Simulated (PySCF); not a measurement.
# Structure from 2D NMR

Compound of formula C7H7OP. Correlations simulated from computed shifts and the bond graph:

HSQC (one-bond C–H):
```tsv
δH	δC
9.43	165.6
8.90	138.3
2.72	28.8
```

COSY cross peaks (H two or three bonds apart, from the bond graph; peaks can be absent where the dihedral angle is near 90°):
```tsv
δH	δH
9.43	8.90
```

HMBC (two and three bonds, from the bond graph):
```tsv
δH	δC
9.43	165.6, 138.3, 138.2
8.90	201.1, 165.6, 138.3, 138.2
2.72	201.1, 138.2
```

Carbons without hydrogens: δ 201.1, 138.2.

Method: structure optimised with GFN2-xTB, shielding tensors at PBE0/pcSseg-1 (GIAO), in PySCF 2.14.0 with density-fitted response routines (single conformer, no relativistic terms, one averaged value for each set of equivalent atoms, isolated molecule).

Scale: 1H (σ = 31.72 ppm), 13C (σ = 186.93 ppm) against TMS (reference shieldings calculated alike).

Exchangeable hydrogens are left out of these lists.

Task: Work out the connectivity.

Result: `CC(=O)c1ccpcc1`.

Numbering as in the mapped SMILES `[CH3:1][C:2](=[O:3])[c:4]1[cH:5][cH:6][p:7][cH:8][cH:9]1` (H(Xn): hydrogen on atom n).

1. δC 201.1 is C2, a ketone carbonyl carbon.
2. δC 165.6 is C6/C8, an aromatic CH (δH 9.43).
3. δC 138.3 is C5/C9, an aromatic CH (δH 8.90).
4. δC 138.2 is C4, a substituted aromatic carbon.
5. δC 28.8 is C1, a methyl carbon α to a carbonyl (δH 2.72).
6. HMBC from δH 9.43 reaches the proton-free carbon C4.
7. HMBC from δH 8.90 reaches the proton-free carbons C2, C4.
8. HMBC from δH 2.72 reaches the proton-free carbons C2, C4.
9. COSY links 9.43–8.90.

The data come from this structure; uniqueness wasn't tested.

Shifts are as computed. Against solution values, carbons near 30 ppm lie about +3 ppm off and those near 130 ppm about +5 ppm. Of 1211 compounds with measured shifts, 218 miss one by over three times the rms of a fit or turn the order of signals round; such compounds aren't used in these exercises.

The PBE0/pcSseg-1 NMR shielding run behind this (16 atoms in its input) needed 58 s on one thread of Arm Neoverse N1, with a peak memory of 0.91 GiB. The host was shared, so the time is rough.
